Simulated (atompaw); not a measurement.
**Logarithmic derivatives: cerium (Ce), PAW (atompaw)**

| Quantity | Value |
| --- | --- |
| Element | Ce |
| Generator | atompaw 4.2.0.5 |
| Type | PAW |
| Functional | PBE |
| Relativity | scalar-relativistic |
| Frozen core | [Kr] 4d10 |
| Valence charge | 12 |
| Reference configuration | 4f1 5s2 5p6 5d1 6s1 6p0 (charge +1) |
| Partial waves | 5s (bound); 6s (bound); 5p (bound); 6p (bound, empty); 5d (bound); 5d channel at 0.7 Ry; 4f (bound); 4f channel at 0.7 Ry |
| Local potential | ultrasoft scheme with l = 4 at 0.5 Ry, radius 2.80 bohr |
| Core correction | smooth core density matched at 2.70 bohr |
| Augmentation charge | sinc compensation charge, radius 1.52 bohr; PAW radius 3.00 bohr; waves and projectors: bloechl |

The phase is arctan(r·u′/u) with u = r·R(r), unwrapped; energies in Ry, scanned from -5 to 5 Ry. A pole is an energy at which the radial function vanishes at the test radius. The pseudo phase is shifted by a multiple of π to meet the all-electron one at the reference energy, and phase errors are pseudo minus all-electron; the curves can meet again beyond the range given. Levels narrower than the energy grid can be missing from the lists of poles.

```
channel  radius (bohr)  reference energy (Ry)  poles, all-electron  poles, pseudo  unbroken range about the reference energy with phases within 0.05 rad  phase error 1 Ry above the reference energy (rad)
      s           3.01                  -0.62          -3.33, 2.33    -3.33, 2.05                                                              below 2.7                                             -0.010
      p           3.01                  -0.40          -1.93, 3.54    -1.93, 3.36                                                              below 4.8                                             -0.007
      d           3.01                  -0.63                 0.15           0.15                                                        the whole range                                             -0.000
      f           3.01                  -0.83          -0.78, 2.76    -0.78, 3.00                                                              below 3.4                                             +0.002
```

Phases in the f channel:

```csv
E (Ry),all-electron,pseudo
-5.00,1.423,1.423
-4.76,1.419,1.420
-4.52,1.415,1.416
-4.28,1.411,1.412
-4.04,1.406,1.407
-3.80,1.401,1.402
-3.56,1.396,1.397
-3.32,1.389,1.390
-3.08,1.383,1.384
-2.84,1.375,1.376
-2.60,1.366,1.367
-2.36,1.355,1.357
-2.12,1.343,1.345
-1.88,1.328,1.329
-1.64,1.308,1.310
-1.40,1.279,1.281
-1.16,1.226,1.228
-0.92,0.893,0.897
-0.68,-1.748,-1.747
-0.44,-1.860,-1.858
-0.20,-1.930,-1.928
0.04,-2.011,-2.009
0.28,-2.130,-2.128
0.52,-2.334,-2.334
0.76,-2.739,-2.739
1.00,-3.428,-3.422
1.24,-4.004,-3.992
1.48,-4.299,-4.285
1.72,-4.455,-4.439
1.96,-4.550,-4.532
2.20,-4.614,-4.594
2.44,-4.662,-4.640
2.68,-4.701,-4.675
2.92,-4.735,-4.703
3.16,-4.766,-4.728
3.40,-4.798,-4.750
3.64,-4.831,-4.770
3.88,-4.869,-4.790
4.12,-4.916,-4.810
4.36,-4.980,-4.830
4.60,-5.078,-4.852
4.84,-5.254,-4.876
```

Time and hardware: the atompaw run behind this took 14 s on one thread (processor not recorded).
